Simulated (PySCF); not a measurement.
**Removing an electron from PtCpI(PH3)**

PtCpI(PH3), C5H8IPPt (singlet state).
Z-matrix (Å and degrees, PBE0-D3(BJ)/def2-SVP geometry), rows numbered from 1:
```
Pt
C   1  2.2404
C   2  1.4646  1   86.66
C   3  1.3748  1   74.92  2   121.84
C   4  1.4640  1   60.53  3   121.71
C   5  1.4186  1   69.72  4   111.56
H   2  1.0903  1  121.68  3   129.49
H   3  1.0892  1  125.94  2  -113.50
H   4  1.0891  1  125.86  3  -124.44
H   5  1.0894  1  119.37  4  -127.99
H   6  1.0885  1  115.58  2   122.98
I   1  2.6367  2  160.59  3    62.87
P   1  2.2156  2  108.99  3  -110.85
H  13  1.4168  1  118.69  2   161.44
H  13  1.4214  1  118.71  2    39.46
H  13  1.4196  1  117.38  2   -78.90
```

Level: B3LYP/def2-SVPD (PySCF). Frontier orbitals with their largest atomic shares (Löwdin; up to four atoms above 4 %):

```csv
orbital,ε (eV),main atoms
HOMO−3,-7.12,"I12 37 %, Pt1 28 %, C2 13 %, C5 4 %"
HOMO−2,-6.44,"I12 48 %, Pt1 22 %, C6 7 %, C3 6 %"
HOMO−1,-6.05,"I12 82 %, Pt1 10 %"
HOMO,-5.44,?
LUMO,-2.27,"Pt1 36 %, I12 18 %, C3 8 %, C4 8 %"
LUMO+1,-0.42,"P13 22 %, H16 16 %, Pt1 13 %, I12 9 %"
LUMO+2,-0.07,"P13 28 %, H15 16 %, Pt1 14 %, H14 12 %"
```

What vertical ionisation energy does ΔSCF give, and how far is −ε(HOMO) from it?

ΔSCF: 7.15 eV (690 kJ/mol; threshold wavelength 173 nm); ⟨S²⟩ of the doublet left behind is 0.754, against 0.75 for a pure doublet. −ε(HOMO) is 5.44 eV, 1.71 eV below it. For the exact functional −ε(HOMO) would equal the first vertical ionisation energy; B3LYP (global hybrid, 20 % exact exchange) falls short of its own ΔSCF value by 24 %. Holes in the HOMO−1 and HOMO−2 were tried too where these lie within 1.2 eV of the HOMO; the lowest converged state counts.

On which atoms does the HOMO lie?

I12 (iodine bonded to Pt) 35 %, Pt1 (platinum bonded to 5 C, I and P) 29 %, C3 (carbon bonded to 2 C, Pt and H) 10 %, C4 (carbon bonded to 2 C, Pt and H) 10 %, so no atom holds as much as 40 %. The HOMO−1 lies 0.61 eV lower.

And the vertical electron affinity, the fundamental gap, Mulliken's electronegativity and the hardness (with the factor ½)?

EA = 0.72 eV by ΔSCF (−ε(LUMO) = 2.27 eV). IE − EA = 6.43 eV against an orbital gap of 3.17 eV; (IE + EA)/2 = 3.94 eV; (IE − EA)/2 = 3.22 eV. Parr's electrophilicity index (IE + EA)²/[8(IE − EA)] is 1.20 eV.

How many of the 10 lowest singlet excitations (vertical TDDFT, same level) lie below the ionisation energy?

All 10; they run from 2.10 to 4.87 eV.

What kinetic energy would electrons from this vertical process carry with 118.2 nm light (10.49 eV)?

10.49 − 7.15 = 3.34 eV.

With α = 161.1 au, estimate the like-pair dispersion coefficient by London's formula C6 = (3/4)α²I.

I = 0.2628 Eh, so C6 ≈ 5120 au, a rough estimate.

Isolated species at its PBE0-D3(BJ)/def2-SVP geometry, gas phase. Atoms past krypton carry effective core potentials; spin–orbit coupling is left out.

The run behind these numbers computed excited states and ΔSCF ions as well. On an Intel Xeon at 2.50 GHz with one thread, no GPU, shared host, this took 23 min (grids of density and orbitals included) and 1.4 GiB of memory at its peak.
